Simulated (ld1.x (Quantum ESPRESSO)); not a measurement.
Cutoff test, Au (Z = 79), TM semilocal

ld1.x (Quantum ESPRESSO) 7.5 input, shortened:

```
&input
   title='Au', zed=79., rel=1, dft='PW91', iswitch=3,
   config='[Xe] 4f14 5d9 6s2 6p0'
 /
 &inputp
   pseudotype=1, tm=.true., lloc=1,
   nlcc=.false.
 /
3
5S  1  0   2.00   0.00  1.05  1.05  0.0
5D  3  2   9.00   0.00  1.65  1.65  0.0
5P  2  1   6.00   0.00  1.20  1.20  0.0
 &test
   configts(1)='5s2 5p6 5d9 6s2 6p0'
 /
```

Occupied shells without a wave of their own: 6s. They enter only through the test configuration that unscreens the potential.

The pseudo-atom Hamiltonian at the reference potential is diagonalised in spherical Bessel functions j_l(qr) that vanish at 20 bohr, with q² up to the cutoff. All-electron valence levels (Ry): 5s -8.1877, 6s -0.4950, 5d -0.6619, 5p -4.6014, 6p -0.0863.

Problem. How do the lowest levels (Ry) of each channel move with the cutoff, and are there ghosts?

Solution.

| cutoff (Ry) | s #1 | s #2 | d #1 | d #2 | p #1 | p #2 | Σ f·Δε (mRy) |
| --- | --- | --- | --- | --- | --- | --- | --- |
| 8 | -6.5714 | -0.3388 | 0.0115 | 0.0853 | -3.0277 | -0.0276 | 19079.5 |
| 21 | -7.0817 | -0.3811 | -0.5271 | 0.0726 | -4.4176 | -0.0803 | 4787.3 |
| 50 | -8.0980 | -0.4995 | -0.6618 | 0.0720 | -4.5502 | -0.0856 | 510.1 |
| 90 | -8.1426 | -0.5049 | -0.6619 | 0.0720 | -4.5954 | -0.0879 | 137.5 |
| 180 | -8.1851 | -0.5101 | -0.6619 | 0.0720 | -4.6013 | -0.0881 | 7.1 |
| 350 | -8.1878 | -0.5103 | -0.6619 | 0.0720 | -4.6015 | -0.0881 | 0.1 |
| 400 | -8.1878 | -0.5103 | -0.6619 | 0.0720 | -4.6015 | -0.0881 | 0.0 |

Result: no extra level below or beside the all-electron valence levels (s, d, p tested); the semilocal form is local in each channel, so this says nothing of the separable form that plane-wave codes build from it; 10 mRy is reached at 160 Ry and 1 mRy at 260 Ry.

Its largest configuration-test error is -839 meV.

Cost: the run behind this took 4.8 s on one thread (processor not recorded).
